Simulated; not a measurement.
`B[SiH2]CN` + ethanol → `B[SiH2]OCC` + CH₃NH₂  (ligand exchange at the Si–C bond)

Isolated molecules relaxed with PBE0-D4/def2-TZVP; ΔE leaves out vibrations. CCSD(T)/CBS adds triple-zeta CCSD(T) − MP2 to the extrapolated MP2 energy (def2 sets, frozen cores). DFT in def2-TZVPP. One conformer a species, not always the lowest.

`B[SiH2]CN`:

Z-matrix (Å, degrees):
```
Si
C 1 1.887
B 1 2.009 2 114.5
H 1 1.500 2 108.2 3 118.1
H 1 1.491 2 110.3 3 -125.6
N 2 1.457 1 111.4 3 -175.8
H 2 1.096 1 107.1 3 65.4
H 2 1.103 1 108.3 3 -48.5
H 3 1.197 1 123.2 2 8.5
H 3 1.197 1 119.9 2 -172.9
H 6 1.012 2 111.0 1 59.1
H 6 1.012 2 111.4 1 178.4
```

`CCO`:

```xyz
9

C    -0.795   -0.443    0.069
C     0.318    0.579    0.134
O     1.602    0.002    0.005
H    -1.768    0.032    0.221
H    -0.660   -1.209    0.835
H    -0.819   -0.937   -0.908
H     0.319    1.077    1.106
H     0.163    1.358   -0.626
H     1.641   -0.458   -0.837
```

`B[SiH2]OCC`:

Z-matrix (Å, degrees):
```
Si
O 1 1.649
B 1 2.006 2 115.9
H 1 1.487 2 105.4 3 122.9
H 1 1.501 2 110.2 3 -120.5
C 2 1.413 1 122.1 3 60.4
H 3 1.197 1 124.4 2 -8.9
H 3 1.198 1 118.7 2 172.3
C 6 1.508 2 109.4 1 -174.0
H 6 1.099 2 109.7 1 64.9
H 6 1.099 2 110.1 1 -52.9
H 9 1.093 6 110.4 2 -179.5
H 9 1.092 6 110.5 2 60.4
H 9 1.092 6 110.4 2 -59.4
```

CH₃NH₂:

Cartesian coordinates in Å:
```
C -0.476 -0.306 0.051
N 0.607 0.657 0.158
H -0.332 -1.095 -0.702
H -1.404 0.217 -0.189
H -0.625 -0.793 1.018
H 0.754 1.127 -0.725
H 1.476 0.193 0.390
```

```csv
level,ΔE (kcal/mol)
B2PLYP,-25.1
SCS-MP2/def2-TZVPP,-25.5
```

(1) What does CCSD(T)/CBS give? (An estimate is asked.)

(2) What do rigid-rotor, harmonic-oscillator terms from PBE0-D4/def2-TZVP frequencies (298.15 K, 1 bar) make of the CCSD(T)/CBS value? (Best estimate.)

Largest T1 diagnostic among the species: 0.011.

## Answers

(1) The calculation gave: -24.2 kcal/mol. The listed levels differ from it by -0.9, -1.3 kcal/mol.

(2) Computed: ΔZPE = +0.3 kcal/mol, ΔH = -23.8 kcal/mol, ΔS = -3 J/(mol·K), ΔG = -23.6 kcal/mol. Modes under 50 cm⁻¹ make the entropy rough.

At CCSD(T), def2-SVP lies +1.0 kcal/mol from the extrapolated value and def2-TZVPP −0.0 kcal/mol. From PBE to PBE0 (25 % exact exchange), in def2-TZVPP and without D4, ΔE moves by −0.9 kcal/mol. Leaving LDA and LC-ωPBE aside and taking each functional with its dispersion term where it has one, the values, not all of them listed here, spread over 5.1 kcal/mol, from BHLYP-D4 to revPBE-D4.

CCSD(T)/CBS has its own doubt, a few kJ/mol and more with outer-core shells, so smaller differences from it don't rank the levels.

Wall-clock times of runs on species here (7 to 14 atoms): revPBE-D4/def2-TZVPP single point (4 runs), 0.85 to 3.2 s each; PBE0-D4/def2-TZVPP single point (4 runs), 1.1 to 4.1 s each; BHLYP-D4/def2-TZVPP single point (4 runs), 1.2 to 4.3 s each; LC-wPBE/def2-TZVPP single point (2 runs), 3.5 to 4.1 s each; PBE0-D4/def2-TZVP relaxation (4 runs), 4.4 s to 1.7 min each; CCSD(T)/def2-TZVPP single point (4 runs), 7 s to 11 min each. They ran on 2 to 4 threads of Arm Neoverse V1 (where recorded). Some hosts were shared, so the times are rough. The program was a development build.
